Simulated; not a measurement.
input.yaml

```yaml
crystal:
  periodic: [false, false, false]
  atoms:
    - { symbol: C, position_ang: [-0.9034, -0.7364, 1.5495] }
    - { symbol: B, position_ang: [0.0426, 0.5294, 1.3689] }
    - { symbol: B, position_ang: [1.0385, 0.6216, 0.0503] }
    - { symbol: O, position_ang: [1.1619, -0.4377, -0.9534] }
    - { symbol: C, position_ang: [0.246, -0.0805, -2.0303] }
    - { symbol: H, position_ang: [-0.3769, -1.6239, 1.5759] }
    - { symbol: H, position_ang: [-1.6286, -0.7192, 0.6843] }
    - { symbol: H, position_ang: [-1.4896, -0.5568, 2.4718] }
    - { symbol: H, position_ang: [0.0798, 1.4002, 2.2307] }
    - { symbol: H, position_ang: [1.8407, 1.5165, 0.0105] }
    - { symbol: H, position_ang: [-0.8235, 0.0416, -1.6585] }
    - { symbol: H, position_ang: [0.2796, -0.8726, -2.7566] }
    - { symbol: H, position_ang: [0.5533, 0.883, -2.5284] }
basis:
  gaussian: { orbitals: "6-31G" }
hamiltonian:
  xc: revpbe
relax:
  f_tol: 0.015
  max_steps: 40
```

Launched with:

```bash
$ dft run input.yaml --threads 1 --pin off --max-ram 2048MiB --backend cpu --events-out ev --progress --plain --runs-dir out
```

Hardware: 1 thread of Arm Neoverse V2, on a shared host.

Q: Roughly how long does this run take, and how much memory?

A: 69 s, with a peak of 0.15 GiB, for 25 ionic steps.
